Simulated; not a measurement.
Series: M@Si12 hexagonal prisms. Isolated molecules, 0 K electronic values unless said otherwise. Each species was relaxed from one start; no search for lower structures was made at this level. Multiplicities of some members were assumed. In the def2 sets, heavy atoms carry core potentials.

The highest occupied spin orbital from two functionals at the same geometries (r2SCAN-D4/def2-SVP), both: PBE-D3(BJ)/def2-TZVP and B3LYP-D3(BJ)/def2-TZVP. B3LYP has the VWN-RPA correlation part, as in Gaussian.

```json
[
 {"species": "M = V", "B3LYP-D3(BJ)/def2-TZVP (eV)": "-6.16"},
 {"species": "M = Nb (Nb@Si12)", "B3LYP-D3(BJ)/def2-TZVP (eV)": "-6.14"},
 {"species": "M = Ta (Ta@Si12)", "B3LYP-D3(BJ)/def2-TZVP (eV)": "-6.18"}
]
```

**Question.** What does PBE-D3(BJ)/def2-TZVP give for each?

**Answer.** 
- M = V: -5.66
- M = Nb (Nb@Si12): -5.63
- M = Ta (Ta@Si12): -5.69
Over these rows, drawn at random from the members with no instability flagged (it was tested for open shells, ions and some series alone), PBE minus B3LYP-D3(BJ): mean +0.50 eV, from +0.49 eV to +0.52 eV.
